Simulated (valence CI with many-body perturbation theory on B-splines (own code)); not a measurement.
# Fm79+ in three bases

Computed by configuration interaction combined with many-body perturbation theory (CI+MBPT): three valence electrons over a frozen Dirac-Fock core [Ar], radial functions for each j: 7 s, 7 p, 8 d, 6 f, 4 g, 1 h, with the one-electron correlation potential Σ1 (screened to all orders), the two-electron term Σ2, the three-electron term Σ3, Breit, model QED; selected single and double excitations, second order for the rest, scaled by the run's own slope (own B-spline code, finite nucleus).

No measured spectrum was set against this ion. As an estimate, large intervals hold to a few tenths of a per cent, small ones and those within an open d or f shell to about a per cent. The list stops below the first excitations out of the core. Only levels of the ground parity were solved; by the run's estimate the other parity begins above the list, which can be wrong where configurations are misplaced.

The reference run has the lowest level (3d3/2^3) J=3/2 and an ionisation energy of 10862.7 eV. Its largest variational space holds 3975 state functions.

Levels are named by their leading jj configuration (3d3/2^4 stands for four electrons in 3d with j = 3/2), which in mixed levels can hold well under half, so a name can repeat and another be missing. Letters in brackets count levels of one name in rising energy.

Changed runs:
A. basis 6 s, 6 p, 5 d, 5 f, 1 g
B. basis 5 s, 5 p, 4 d, 4 f

Excitation energies of the reference run in cm⁻¹, and shifts in cm⁻¹:

```tsv
Level	Reference	A	B
(3d3/2^2 3d5/2) J=5/2 [a]	2341610	-247	-465
(3d3/2^2 3d5/2) J=3/2	2411810	-166	-185
(3d3/2^2 3d5/2) J=9/2	2436170	+97	+295
(3d3/2^2 3d5/2) J=7/2	2455340	+47	+170
(3d3/2^2 3d5/2) J=1/2	2474990	-16	+141
(3d3/2^2 3d5/2) J=5/2 [b]	2776880	+267	+691
Ionisation energy (eV)	10862.7	-0.068	-0.11
```

Time and hardware: 3 timed runs behind this needed 11 to 14 s of wall time each, on one thread of Arm Neoverse V2. The hosts were shared with other jobs, which can slow a run.
